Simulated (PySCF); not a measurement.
Species: C6H6F3N.
Numbering: `[CH3:1]/[C:2](=[CH:3]\[C:4]([F:5])([F:6])[F:7])[CH2:8][C:9]#[N:10]` (hydrogens: H11, H12, H13 on C1; H14 on C3; H15, H16 on C8)

Structure used (GFN2-xTB), in Å, numbered top down from 1:
```
atom  x, y, z in Å
C1    -0.239    0.979    1.067
C2    -0.248    0.125   -0.155
C3     0.828   -0.422   -0.714
C4     2.218   -0.255   -0.193
F5     2.598    1.036   -0.101
F6     2.394   -0.776    1.037
F7     3.113   -0.854   -0.989
C8    -1.608   -0.105   -0.764
C9    -2.398   -0.951    0.100
N10   -3.016   -1.615    0.793
H11   -0.441    2.014    0.790
H12    0.712    0.945    1.588
H13   -1.026    0.656    1.748
H14    0.771   -1.032   -1.603
H15   -2.136    0.848   -0.873
H16   -1.531   -0.584   -1.743
```

The closed-shell SCF was solved with PySCF and density fitting under several settings on one GFN2-xTB geometry (grid level 2 and gas phase unless stated).

```csv
settings,basis functions,SCF cycles,E (Eh),HOMO (eV),LUMO (eV),dipole (D)
PBE0/pcSseg-1,200,15,-585.8309,-8.61,-1.24,3.41
PBE0/def2-SVPD,257,15,-585.4787,-8.64,-1.31,3.45
"wB97X-D/6-31G*, start guess atom",152,11,-586.3093,-10.15,0.99,3.32
"PBE0/pcSseg-1, level shift 0.2 Eh",200,11,-585.8309,-8.61,-1.24,3.41
"OLYP/cc-pVDZ, grid level 4",170,16,-586.3595,-6.93,-1.71,3.07
```

Task: Estimate the rows for these settings: (1) OLYP/pcSseg-1; (2) X3LYP/3-21G.

Result: 
```tsv
settings	basis functions	SCF cycles	E (Eh)	HOMO (eV)	LUMO (eV)	dipole (D)
OLYP/pcSseg-1	200	16	-586.2751	-7.15	-1.94	3.22
X3LYP/3-21G	102	15	-583.0821	-8.09	-0.80	3.15
```

Task: Over all rows, what range does the HOMO–LUMO gap span?

Result: From 5.21 eV (OLYP/pcSseg-1) to 11.14 eV (wB97X-D/6-31G*, start guess atom). The functional of the narrowest has no exact exchange, that of the widest range-separated exact exchange.

Task: Compare two rows with the functional PBE0: PBE0/pcSseg-1, level shift 0.2 Eh and PBE0/def2-SVPD. Which energy is lower, and by how much?

Result: PBE0/pcSseg-1, level shift 0.2 Eh (200 functions) lies 0.3522 Eh or 221 kcal/mol below PBE0/def2-SVPD (257 functions). The smaller set gives the lower energy; the two sets aren't nested, so the variational bound doesn't order them by size.

wB97X-D ran without the empirical dispersion term, which would shift the total energy alone. Cycle counts include a coarse-grid stage where the run had one. All basis functions are spherical, in the Pople sets too.

One conformer stands for the species.

Wall times with 16 atoms in the input: X3LYP/3-21G NMR shielding, 8.9 s; PBE0/pcSseg-1 NMR shielding (2 runs), 25 to 27 s each; wB97X-D/6-31G* indirect spin-spin coupling, 36 s; OLYP/pcSseg-1 NMR shielding, 42 s; OLYP/cc-pVDZ NMR shielding, 50 s; TDDFT PBE0/def2-SVPD, 55 s. They ran on one thread of Arm Neoverse V2. Each time covers all that its run computed. The hosts were shared, so the times are rough.
